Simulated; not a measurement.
The numbers below are computed, except where a source is named.
Ti21+, 1 electrons, occupied as 1s1.

Code: a radial shooting solver on a logarithmic mesh with Libxc functionals. Model: Dirac Kohn-Sham, exchange-only PBE, spin-unpolarised, spherical densities, finite nucleus; Fermi nuclear charge, rms radius 3.5921 fm.

Energy parts (eV):
total: -6593.024
kinetic: 6679.746
electron-nucleus: -13307.770
Hartree: 188.193
exchange: -153.193

Orbitals (lengths in bohr, moments of r in powers of bohr):
orbital  occ.  eigenvalue (eV)  <1/r>
1s1/2       1        -6445.010  22.23

The highest occupied level is 1s1/2 at -6445.0 eV. Summed over all electrons, <r^2> = 0.006164 bohr^2, which gives a Langevin (diamagnetic) susceptibility term of -0.00488 x 10^-6 cm^3/mol. The density falls to 0.001 e/bohr^3 at r = 0.34 bohr. For comparison, the ionisation energy in NIST's Atomic Spectra Database is 6625.8 eV (theoretical). In exact Kohn-Sham theory the highest level is minus the ionisation energy, but local and semilocal functionals leave it too shallow, through self-interaction and a potential that decays too fast; potentials with the right tail come closer. The electron density at the nucleus is 4015 e/bohr^3.

Beside tabulated values, note that spin-unpolarised runs miss the spin-polarisation part of the exchange energy of open shells.

Timing: the calculation behind this took 0.01 s of wall time on one thread (processor not recorded).
